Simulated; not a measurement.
Reactions of `[SiH3]NC=S`.

Gas-phase electronic energies from the program, PBE0-D4/def2-TZVP geometries. CCSD(T)/CBS adds triple-zeta CCSD(T) − MP2 to the extrapolated MP2 energy (def2 sets, frozen cores). This one scheme is used for every species. DFT in def2-TZVPP. def2 core potentials past Kr. For Ga, In, Sb outer-core shells are correlated without core-valence functions, which leaves a few kJ/mol of doubt a bond. Scalar relativity is left out up to krypton. Each species was taken in one conformer, which may not be the lowest. Close contacts that the SMILES don't draw, and that count in the energies: S···B 2.18 Å in `[SiH3][SiH2]BC=S`.

| reaction | CCSD(T)/CBS(def2) (kJ/mol) |
| --- | --- |
| `[SiH3]NC=S` + `C[NH][In]([CH3])[Cl]` → `C[SiH2]NC=S` + `[CH3][In]([NH2])[Cl]` | ? |
| `[SiH3]NC=S` → `CS[Si]N` | -78 |
| `[SiH3]NC=S` + `C[CH2][SbH][OH]` → `[OH][SbH][SiH3]` + `CCNC=S` | 55 |
| `[SiH3]NC=S` → `NC1[SiH2]S1` | ? |
| `[SiH3]NC=S` → `SC1N[SiH2]1` | 124 |
| `[SiH3]NC=S` → `NC([SiH3])=S` | 47 |
| `[SiH3]NC=S` + `B[SiH2][SiH3]` → `[SiH3][SiH2]BC=S` + `N[SiH3]` | -22 |
| `[SiH3]NC=S` + `[NH2][InH2]` → `S=C[NH][InH2]` + `N[SiH3]` | -19 |
| `[SiH3]NC=S` + `C[CH2][Ga]([F])[F]` → `[F][Ga]([F])[SiH3]` + `CCNC=S` | 63 |
| `[SiH3]NC=S` → `C1N[SiH2]S1` | ? |

Q: Fill in the missing values. (Best estimate.)

A: The calculation gave: `[SiH3]NC=S` + `C[NH][In]([CH3])[Cl]` → `C[SiH2]NC=S` + `[CH3][In]([NH2])[Cl]`: -100.8 kJ/mol; `[SiH3]NC=S` → `NC1[SiH2]S1`: +41.2 kJ/mol; `[SiH3]NC=S` → `C1N[SiH2]S1`: -37.7 kJ/mol.

Largest T1 diagnostic: 0.020, for `[SiH3][SiH2]BC=S`.

Wall-clock times of runs on species here (6 to 12 atoms): PBE0-D4/def2-TZVPP single point (19 runs), 0.6 to 7.5 s each on 2 to 4 threads, plus one NVIDIA H100 GPU for one of the runs; PBE0-D4/def2-TZVP vibrational analysis (14 runs), 15 s to 2.7 min each on 2 to 4 threads. They ran on various AMD EPYC, Arm Neoverse and Intel Xeon processors (where recorded). Some hosts and some GPUs were shared, so the times are rough. The program was a development build.
